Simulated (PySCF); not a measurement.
## Electronic structure of [Cr(CN)5]2-

The complex [Cr(CN)5]2- (charge -2) contains Cr(III), shell d3. The structure is a PBE0-D3(BJ)/def2-SVP, IEF-PCM water geometry optimised for multiplicity 4; coordination square pyramidal, point group C4v, metal–donor distances 1.98–2.05 Å.

The d shell alone is too small an active space for [Cr(CN)5]2- (an active orbital has only 0.69 squared overlap with the free ion's shell): its levels, fitted parameters, g values and moments show what this model gives and aren't sound predictions.

```
11

Cr    0.000    0.000    0.000
C     2.048    0.000   -0.144
N     3.212    0.000   -0.222
C    -2.048    0.000   -0.144
N    -3.212    0.000   -0.222
C     0.000   -2.048   -0.144
N     0.000   -3.212   -0.222
C     0.000    2.048   -0.144
N     0.000    3.212   -0.222
C     0.000    0.000    1.977
N     0.000    0.000    3.143
```

Method (PySCF 2.14, density fitting): CASSCF(3,5) with orbitals averaged over all microstates of the shell, strongly contracted NEVPT2 on the averaged canonical orbitals; basis x2c-TZVPall on the metal, x2c-SVPall elsewhere; spin-free X2C; IEF-PCM water; spin-orbit coupling by state interaction with the mean-field operator over all roots.

Spin-free states:

```
2S+1  deg.  symmetry  free-ion term  CASSCF / cm⁻¹  NEVPT2 / cm⁻¹    f(ED)          occupations
   4     1       4B1        4F 1.00              0              0        –  1.0 1.0 1.0 0.0 0.0
   2     1       2A1        2G 0.64          17987          15890        –  1.0 1.0 0.9 0.1 0.0
   2     1       2B1        2G 0.62          18352          16187        –  1.0 1.0 1.0 0.0 0.0
   4     2        4E        4F 0.93          14326          16633  1.7e-03  0.5 0.5 1.0 1.0 0.0
   2     2        2E        2G 0.42          18955          16813        –  1.1 1.1 0.8 0.0 0.0
   2     1       2A2        2H 0.39          19116          16917        –  1.0 1.0 1.0 0.0 0.0
   4     1       4A2        4P 0.58          20740          21834        0  0.9 0.9 0.1 1.0 0.1
   2     1       2B2        2H 0.50          26142          23821        –  0.9 0.9 0.8 0.3 0.0
   2     2        2E        2D 0.50          26582          24133        –  0.8 0.8 1.0 0.3 0.1
   2     2        2E        2H 0.61          30106          30629        –  0.5 0.5 0.9 1.0 0.0
   2     1       2A1        2G 0.71          30644          30986        –  0.2 0.2 1.5 0.9 0.1
   4     1       4B2        4F 1.00          26273          32048        0  1.0 1.0 0.0 0.0 1.0
   2     1       2A2        2H 0.69          34020          34317        –  1.0 1.0 0.0 0.9 0.1
   2     2        2E        2P 0.38          34968          34494        –  0.5 0.5 1.0 0.8 0.1
   2     1       2B1        2D 0.47          36725          36353        –  1.0 1.0 0.0 0.8 0.1
```

Only the lowest 15 spin-free levels are listed. Energies are counted from the ground state at NEVPT2 level. Weights follow the labels. f(ED) is the electric-dipole oscillator strength from the ground state at the fixed geometry, without vibronic coupling; occupations, where given, run over the ligand-field orbitals from the lowest.

## Ligand-field fit

```csv
cm⁻¹,CASSCF
B,907
"B, free ion",1155
C,3556
"C, free ion",4321
rms of the fit,490
```

| orbital | CASSCF / cm⁻¹ | metal share | main function |
| --- | --- | --- | --- |
| 1 | 0 | 0.96 | degenerate set |
| 2 | 0 | 0.96 | degenerate set |
| 3 | 1356 | 0.96 | xy 1.00 |
| 4 | 12099 | 0.80 | z2 1.00 |
| 5 | 26969 | 0.83 | x2-y2 1.00 |

ζ = 238 cm⁻¹, against 278 for the free ion.

## Magnetism

The ground multiplet follows a spin Hamiltonian with S = 3/2, g = 1.974, 1.974, 1.987, D = 0.34 cm⁻¹, E/|D| = 0.00 (spin-orbit part alone); the lowest levels hold 100 % of the spin-free ground state. μeff is 3.85 μB at 300 K and 3.83 μB at 10 K; the spin-only value is 3.88 μB.

```json
{"T / K": "2", "χT / cm³ K mol⁻¹": "1.819", "μeff / μB": "3.81", "χT along axes a, b, c": "1.50 1.98 1.98"}
{"T / K": "5", "χT / cm³ K mol⁻¹": "1.832", "μeff / μB": "3.83", "χT along axes a, b, c": "1.71 1.89 1.89"}
{"T / K": "10", "χT / cm³ K mol⁻¹": "1.835", "μeff / μB": "3.83", "χT along axes a, b, c": "1.78 1.86 1.86"}
{"T / K": "20", "χT / cm³ K mol⁻¹": "1.836", "μeff / μB": "3.83", "χT along axes a, b, c": "1.82 1.85 1.85"}
{"T / K": "30", "χT / cm³ K mol⁻¹": "1.837", "μeff / μB": "3.83", "χT along axes a, b, c": "1.83 1.84 1.84"}
{"T / K": "50", "χT / cm³ K mol⁻¹": "1.838", "μeff / μB": "3.83", "χT along axes a, b, c": "1.84 1.84 1.84"}
{"T / K": "75", "χT / cm³ K mol⁻¹": "1.840", "μeff / μB": "3.83", "χT along axes a, b, c": "1.84 1.84 1.84"}
{"T / K": "100", "χT / cm³ K mol⁻¹": "1.841", "μeff / μB": "3.84", "χT along axes a, b, c": "1.85 1.84 1.84"}
{"T / K": "150", "χT / cm³ K mol⁻¹": "1.844", "μeff / μB": "3.84", "χT along axes a, b, c": "1.85 1.84 1.84"}
{"T / K": "200", "χT / cm³ K mol⁻¹": "1.847", "μeff / μB": "3.84", "χT along axes a, b, c": "1.85 1.84 1.84"}
{"T / K": "250", "χT / cm³ K mol⁻¹": "1.851", "μeff / μB": "3.85", "χT along axes a, b, c": "1.86 1.85 1.85"}
{"T / K": "300", "χT / cm³ K mol⁻¹": "1.854", "μeff / μB": "3.85", "χT along axes a, b, c": "1.86 1.85 1.85"}
```

Axes in the frame of the coordinates: a = (0.00, 0.00, 1.00); b = (-1.00, 0.03, 0.00); c = (-0.03, -1.00, 0.00).

Powder magnetisation at 2 K: 0.79 μB at 0.5 T, 1.46 μB at 1 T, 2.28 μB at 2 T, 2.65 μB at 3 T, 2.89 μB at 5 T, 2.94 μB at 7 T.

NEVPT2 lifts 4E from 14326 to 16633 cm⁻¹; on the d shell alone such lifts tend to overshoot. NEVPT2 on the d shell alone tends to put d–d bands too high for such charged or covalently bound ions.

The job took 24 s on one thread of Arm Neoverse V1 (shared host), with 188 basis functions and a peak of 0.85 GiB, launched as `OMP_NUM_THREADS=1 python lf_run.py task.json out`.
